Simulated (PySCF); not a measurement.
J couplings in Cu(IH)(SeMe)

Geometry:
| atom | x (Å) | y (Å) | z (Å) |
| --- | --- | --- | --- |
| Cu1 | 0.189 | -0.563 | -1.161 |
| C2 | 0.223 | -0.569 | 0.748 |
| N3 | 1.200 | -0.156 | 1.587 |
| C4 | 0.862 | -0.297 | 2.915 |
| C5 | -0.391 | -0.823 | 2.924 |
| N6 | -0.746 | -0.973 | 1.601 |
| H7 | 2.081 | 0.207 | 1.245 |
| H8 | 1.521 | -0.015 | 3.731 |
| H9 | -1.043 | -1.092 | 3.750 |
| H10 | -1.626 | -1.348 | 1.273 |
| Se11 | 0.119 | -0.573 | -3.430 |
| C12 | -0.514 | 1.266 | -3.726 |
| H13 | -1.519 | 1.418 | -3.309 |
| H14 | -0.559 | 1.434 | -4.812 |
| H15 | 0.172 | 2.006 | -3.291 |

Indirect spin–spin couplings were computed at PBE/pcJ-1 (pcSseg-1 on Cu, pcSseg-1 on Se) (spin–dipole term only in couplings to heteroatoms) (PySCF 2.14) on a PBE0-D3(BJ)/def2-SVP structure, for the isolated molecule, without vibrational or relativistic corrections. Couplings are averaged over pairs made equivalent by symmetry, fast rotation or ring inversion, so a value needn't be that of the named pair in this geometry, while other rotamers aren't included; one pair stands for each set, and the list holds those of at least 1.5 Hz over up to four bonds.

Isotopes: 13C, 1H, 15N.

| pair | bonds | J (Hz) |
| --- | --- | --- |
| N3, C4 | 1 | ? |
| N3, H7 | 1 | ? |
| C4, C5 | 1 | 76.7 |
| C4, H8 | 1 | 189.7 |
| C12, H13 | 1 | 132.4 |
| C2, C4 | 2 | -2.4 |
| C2, H7 | 2 | 13.5 |
| N3, C5 | 2 | -4.8 |
| N3, H8 | 2 | -3.6 |
| C4, H7 | 2 | 7.3 |
| C4, H9 | 2 | 12.9 |
| H13, H14 | 2 | -9.7 |
| C2, H8 | 3 | 3.0 |
| N3, H9 | 3 | ? |
| N3, H10 | 3 | ? |
| C4, H10 | 3 | ? |
| H7, H8 | 3 | 2.7 |
| H8, H9 | 3 | 2.2 |
| H7, H9 | 4 | 1.8 |
| H7, H10 | 4 | ? |

Estimate the withheld couplings, with signs.

## Answers


- 1J(N3,C4) = -7.5 Hz (bond length 1.378 Å)
- 1J(N3,H7) = -99.1 Hz (bond length 1.012 Å)
- 3J(N3,H9) = -5.0 Hz (dihedral angle 180°)
- 3J(N3,H10) = -7.4 Hz (dihedral angle 180°)
- 3J(C4,H10) = 5.9 Hz (dihedral angle 180°)
- 4J(H7,H10) = 2.2 Hz

Relativistic effects of the heavier atoms present are left out.

Time and hardware: the PySCF run behind this (15 atoms in its input) took 2.8 min on one thread of Arm Neoverse N1, with a peak memory of 1.3 GiB. The host was shared with other jobs, which can slow a run.
